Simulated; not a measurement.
Input and output for CH$_{6}$BNSi.

```yaml
crystal:
  periodic: [false, false, false]
  atoms:
    - {symbol: N, position_ang: [-0.502100, 1.019547, 0.348061]}
    - {symbol: C, position_ang: [0.723412, 0.260652, 0.293906]}
    - {symbol: B, position_ang: [-0.718300, -0.565038, 0.606282]}
    - {symbol: Si, position_ang: [0.227590, -1.024633, -1.034345]}
    - {symbol: H, position_ang: [-0.832466, 1.557053, -0.541644]}
    - {symbol: H, position_ang: [-0.608483, 1.719107, 1.088117]}
    - {symbol: H, position_ang: [1.568804, 0.592927, 0.926895]}
    - {symbol: H, position_ang: [-1.198814, -0.854486, 1.665367]}
    - {symbol: H, position_ang: [0.122769, -0.603523, -2.441977]}
    - {symbol: H, position_ang: [1.163616, -2.196573, -0.882100]}
basis:
  gaussian: {orbitals: 6-31G}
total_charge: -1
magnetization: {spin_polarized: true, initial_magnetization: 1}
hamiltonian: {xc: {name: HSE06}, dispersion: d3bj}
scf: {lower_state_search: off}
output: {forces: true}
```

```sh
$ dft run in.yaml --threads 2 --pin off --events-out ev --progress --plain --max-ram 4352MiB
```

Output, abridged:

```
Functional definition: HSE06
717 factors; integrals over basis functions are off by at most 2.1e-4 eV
116 factors; integrals over basis functions are off by at most 3.8e-7 eV
mean field evaluation 1: about -11162.0396 eV, gradient 1.4e1 eV
mean field evaluation 2: about -11159.5099 eV, gradient 2.4e1 eV
mean field evaluation 4: about -11163.8966 eV, gradient 2.8e0 eV
mean field evaluation 8: about -11163.9624 eV, gradient 2.3e-1 eV
mean field evaluation 16: about -11163.9499 eV, gradient 4.2e-4 eV
mean field -11163.94989995 eV, -410.2675916260 hartree, gradient 9.6e-6 eV, S^2 0.752686; 0 other end points of the search recorded, 0 dependent functions left out
reference -11163.94993835 eV, -410.2675930374 hartree; 20, 19 occupied and 32, 33 virtual orbitals, 717 factors
Total energy: -11164.08151659 eV, -410.2724284483 hartree
Atom 0 at    -0.502100     1.019547     0.348061 Å, force    -1.678588     1.965650    -1.070566 eV/Å
Atom 1 at     0.723412     0.260652     0.293906 Å, force     0.998981    -1.172828     1.353461 eV/Å
Atom 2 at    -0.718300    -0.565038     0.606282 Å, force     0.453057     1.191040     0.215097 eV/Å
Atom 3 at     0.227590    -1.024633    -1.034345 Å, force    -0.435812    -0.754219    -0.145694 eV/Å
Atom 4 at    -0.832466     1.557053    -0.541644 Å, force     0.221374    -0.718821    -0.113488 eV/Å
Atom 5 at    -0.608483     1.719107     1.088117 Å, force     0.335413     0.212219     1.287885 eV/Å
Atom 6 at     1.568804     0.592927     0.926895 Å, force    -0.481727    -0.174678    -0.377212 eV/Å
Atom 7 at    -1.198814    -0.854486     1.665367 Å, force    -0.059665    -0.351876    -0.124579 eV/Å
Atom 8 at     0.122769    -0.603523    -2.441977 Å, force    -0.252783    -0.073526    -0.915442 eV/Å
Atom 9 at     1.163616    -2.196573    -0.882100 Å, force     0.899751    -0.122962    -0.109461 eV/Å
Dipole moment:     0.115574     0.519677     0.304864 e Å
Checks for a lower state left out: stability, starts, cluster_reference, orbital_swaps, neighbouring_geometries, increment
```

It took 1.4 s on 2 threads of an AMD EPYC 7B13 on a shared host, with 0.12 GiB of host memory at the peak.
